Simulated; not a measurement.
Results of a calculation; reference values are marked as such.
The neon ion Ne4+, configuration 1s1 2s2 2p2 3s1 (not the ground configuration).

Level of theory: scalar-relativistic Kohn-Sham, XLYP, spin-polarised, spherical densities, point nucleus; open shells are filled with parallel spins first (a radial shooting solver on a logarithmic mesh with Libxc functionals).

Energy parts (hartree):
total: -86.10863
kinetic: 86.20592
electron-nucleus: -189.89861
Hartree: 25.06774
exchange-correlation: -7.48367

Orbitals (lengths in bohr, moments of r in powers of bohr; <r^-3> diverges for s and p1/2; r(90%) holds 90 % of the orbital's charge):
| orbital | occ. | eigenvalue (hartree) | <1/r> | <r> | r(90%) | <r^-3> |
|---|---|---|---|---|---|---|
| 1s up | 1 | -39.66951 | 9.933 | 0.1520 | 0.271 | - |
| 1s down | 0 | -37.59208 | 9.795 | 0.1546 | 0.276 | - |
| 2s up | 1 | -5.82630 | 2.108 | 0.6986 | 1.08 | - |
| 2s down | 1 | -5.48464 | 2.044 | 0.7201 | 1.12 | - |
| 2p up | 2 | -5.16932 | 2.080 | 0.6168 | 1.01 | 26.48 |
| 2p down | 0 | -4.76760 | 1.984 | 0.6469 | 1.06 | 23.09 |
| 3s up | 1 | -1.82182 | 0.7437 | 1.905 | 2.77 | - |

The highest occupied level is 3s up at -49.574 eV. The configuration is held as typed, so some empty levels lie below it. Summed over all electrons, <r^2> = 6.268 bohr^2, which gives a Langevin (diamagnetic) susceptibility term of -4.96 x 10^-6 cm^3/mol.

The calculation behind this took 0.12 s on one thread (processor not recorded).
